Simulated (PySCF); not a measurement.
Someone meant to run DF-MP2/aug-cc-pVDZ (PySCF) on H$_{2}$OSi, charge -1, doublet, geometry from GFN2-xTB (a state made from the parent by changing its charge; the spin is typed, not shown lowest).

Here is a job for PySCF.
```python
from pyscf import gto, scf, mp

mol = gto.M(
    atom='''
Si    0.070913   -0.442694    0.000907
O    -0.174846    1.091522   -0.002236
H    -0.994893   -1.459149   -0.013327
H     1.400878   -1.075315    0.018518
''',
    basis='aug-cc-pvdz',
    charge=-1,
    spin=1,
    verbose=3,
)

mf = scf.UHF(mol)
mf = mf.density_fit(auxbasis='def2-universal-jkfit')
mf.kernel()

pt = mp.MP2(mf)
pt.kernel()
pt.frozen = 6
print('E(MP2) = %.10f' % pt.e_tot)
```

The log (banner, timings and long lists left out):

```
converged SCF energy = -364.935206297805  <S^2> = 0.76556094  2S+1 = 2.0155009
E(DFUMP2) = -365.26526670495  E_corr = -0.330060407144705
E(SCS-DFUMP2) = -365.258222600103  E_corr = -0.323016302298171
E(MP2) = -365.2652667049
```

**Question.** What went wrong, and how is it mended?

**Answer.** frozen was set behind kernel(). The run ends without an error, but with the wrong result: -365.26527 Eh against -365.25358 Eh for the correct input (-7.33 kcal/mol). Signs: MP2 correlation energy -0.3301 Eh in place of -0.3184 Eh. Mend: set it ahead of kernel().
```diff
-pt = mp.MP2(mf)
+pt = mp.MP2(mf, frozen=6)
 pt.kernel()
-pt.frozen = 6
 print('E(MP2) = %.10f' % pt.e_tot)
```
